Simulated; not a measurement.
(Me)3Hf-S-SiH3 (C3H12HfSSi) was relaxed with B3LYP-D4 (def2-SVP) in these states: charge +1 doublet, neutral singlet. The geometries follow in no particular order.

In the def2 sets Hf takes a core potential; there is no spin–orbit coupling.

A:

```xyz
18

Hf    0.2507    0.0122    0.4664
C     1.0721    1.4620   -0.9970
C     1.1398    0.5493    2.4203
C    -1.9256    0.3931    0.6563
S     0.7810   -2.3489   -0.0981
Si   -0.2856   -2.2147   -1.9543
H     0.2744    1.9637   -1.5765
H     1.6367    2.2489   -0.4597
H     1.7654    0.9978   -1.7225
H     0.8900    1.5885    2.7074
H     2.2434    0.4693    2.3998
H     0.7748   -0.1126    3.2286
H    -2.5330   -0.5295    0.6102
H    -2.2966    1.0728   -0.1336
H    -2.1326    0.8746    1.6319
H    -1.4284   -3.1670   -2.0035
H    -0.8380   -0.8206   -2.0551
H     0.6114   -2.4390   -3.1206
```

B:

```xyz
18

Hf    0.2708    0.1487   -0.1505
C     1.1074   -1.9714   -0.4364
C     2.0601    1.3218   -0.4422
C    -1.2234    1.3276   -1.4422
S    -0.1328    0.5729    2.1796
Si   -1.8930   -0.7097    2.0910
H     0.4591   -2.3847   -1.2301
H     2.1544   -1.8429   -0.7494
H     1.0000   -2.4834    0.5314
H     2.4137    1.2598   -1.4904
H     2.8766    0.9676    0.2151
H     1.8779    2.3872   -0.2058
H    -1.9962    1.7011   -0.7540
H    -1.5900    0.5623   -2.1499
H    -0.6405    2.1270   -1.9234
H    -3.1200    0.0754    2.3567
H    -1.9106   -1.1621    0.6438
H    -1.7136   -1.8974    2.9566
```

Question: Judge from the bond lengths which geometry belongs to which state (an estimate).

Answer: A is the neutral singlet (Hf1–Si6 3.333 Å, Hf1–C4 2.218 Å, Hf1–S5 2.485 Å); B is the charge +1 doublet (Hf1–Si6 3.232 Å, Hf1–C4 2.300 Å, Hf1–S5 2.403 Å).

Timing: of two timed runs behind this (B3LYP-D4/def2-SVP relaxation; inputs of 18 atoms), the shorter took 51 s of wall time and the longer 67 s, on 4 threads of Arm Neoverse V2. Launch command: `dft run in.yaml --threads 4 --pin off --events-out ev --progress --plain --max-ram 4787MiB`. The hosts were shared, and the program was a development build.
